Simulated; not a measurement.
Results of a calculation; reference values are marked as such.
Species: the holmium ion Ho+. Configuration: [Xe] 4f11 6s0.5 6p0.5 (fractional occupations, a model configuration). Level of theory: scalar-relativistic Kohn-Sham, XLYP, spin-unpolarised, spherical densities, point nucleus (a radial shooting solver on a logarithmic mesh with Libxc functionals).

Normalised radial functions P(r) = r R(r), r in bohr:

r              4f       6s
0.0008791  0.0000   0.0139
0.001201   0.0000   0.0178
0.001641   0.0000   0.0225
0.00226    0.0000   0.0284
0.003087   0.0000   0.0350
0.004251   0.0000   0.0421
0.005808   0.0000   0.0484
0.007934   0.0000   0.0526
0.01093    0.0001   0.0518
0.01493    0.0002   0.0424
0.02056    0.0006   0.0204
0.02808    0.0017  -0.0138
0.03837    0.0050  -0.0540
0.05284    0.0144  -0.0823
0.07218    0.0378  -0.0698
0.0994     0.0935   0.0002
0.1358     0.2042   0.0912
0.1855     0.3945   0.1160
0.2555     0.6663   0.0056
0.349      0.9364  -0.1481
0.4807     1.0941  -0.1425
0.6567     1.0499   0.0740
0.8971     0.8504   0.2751
1.235      0.5898   0.2103
1.688      0.3623  -0.1133
2.324      0.1937  -0.4701
3.175      0.0920  -0.6057
4.338      0.0360  -0.4765
5.974      0.0101  -0.2293
8.161      0.0019  -0.0645
11.24      0.0002  -0.0081
15.35      0.0000  -0.0004

4f: eigenvalue -10.189 eV, 0 radial nodes, <r> = 0.850 bohr, 90 % of the charge inside 1.49 bohr. 6s: eigenvalue -9.453 eV, 5 radial nodes at r = 0.0250, 0.0993, 0.258, 0.600, 1.54 bohr, <r> = 3.62 bohr, 90 % of the charge inside 5.27 bohr.

The run behind this needed 0.18 s of wall time on one thread (processor not recorded).
